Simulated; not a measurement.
Values are calculated unless marked as measured or tabulated.
Pa54+, 37 electrons, occupied as [Kr] 4d1 (the NIST ground configuration).

Level of theory: scalar-relativistic Kohn-Sham, r2SCAN, spin-polarised, spherical densities, finite nucleus; open shells are filled with parallel spins first (spin-orbit coupling, left out, can overturn this in heavy ions); meta-GGA in the generalised Kohn-Sham scheme; Fermi nuclear charge, rms radius 5.6995 fm (a radial shooting solver on a logarithmic mesh with Libxc functionals).

Energy parts (eV):
| part | energy |
|---|---|
| total | -679555.80 |
| kinetic | 804598.12 |
| electron-nucleus | -1601031.40 |
| Hartree | 126228.43 |
| exchange-correlation | -9350.95 |

Orbitals (lengths in bohr, moments of r in powers of bohr; <r^-3> diverges for s and p1/2; r(90%) holds 90 % of the orbital's charge):
orbital  occ.  eigenvalue (eV)  r(90%)       <r^4>  <r^-3>      <r>
1s up       1        -115964.5  0.0257   2.079e-07       -  0.01388
1s down     1        -115964.5  0.0257   2.079e-07       -  0.01388
2s up       1        -24017.13  0.0909  0.00002846       -  0.05821
2s down     1        -24014.75  0.0909  0.00002846       -  0.05820
2p up       3        -20525.01  0.0884  0.00002558   45450  0.05406
2p down     3        -20523.03  0.0884  0.00002558   45460  0.05406
3s up       1        -8141.111   0.217   0.0009471       -   0.1483
3s down     1        -8140.361   0.217   0.0009464       -   0.1483
3p up       3        -7156.660   0.226    0.001095   11390   0.1515
3p down     3        -7155.699   0.226    0.001094   11390   0.1515
3d up       5        -6313.688   0.211   0.0008191    1280   0.1373
3d down     5        -6311.853   0.211   0.0008185    1279   0.1372
4s up       1        -3831.133   0.421     0.01374       -   0.2976
4s down     1        -3825.317   0.421     0.01376       -   0.2976
4p up       3        -3466.929   0.443     0.01671    3846   0.3106
4p down     3        -3461.210   0.443     0.01673    3842   0.3107
4d up       1        -3128.914   0.447     0.01696   428.8   0.3076
4d down     0        -3123.085   0.447     0.01697   429.0   0.3076

The highest occupied level is 4d up at -3128.9 eV. The spin density at the nucleus is -28.91 e/bohr^3 (1s -2.08, 2s -51.02, 3s 10.85, 4s 13.33). Summed over all electrons, <r^2> = 1.422 bohr^2, which gives a Langevin (diamagnetic) susceptibility term of -1.13 x 10^-6 cm^3/mol.

The run behind this needed 0.17 s (wall time) on one thread (processor not recorded).
